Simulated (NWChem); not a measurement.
|  | SMILES | formula | geometry optimised at |
|---|---|---|---|
| A | [Sc]([OH])([OH])[NH2] | ScNH4O2 | PBE0/def2-SVP |
| B | [Cl][Bi]([Cl])[Cl] | BiCl3 | PBE0/def2-SVP |
| C | NB(O)O | BNH4O2 | PBE0/def2-SVP |
| D | [S]=[Pb] | PbS, singlet | PBE0/def2-SVP |

Task: Rank by vertical ionisation energy (ΔSCF), lowest first, as NWChem gives it at CAM-B3LYP/def2-SVP; def2 core potentials past Kr. Flexible species stand in one conformer each, which need not be the lowest.

Result: A (8.78 eV), D (9.35 eV), C (9.80 eV), B (10.73 eV)
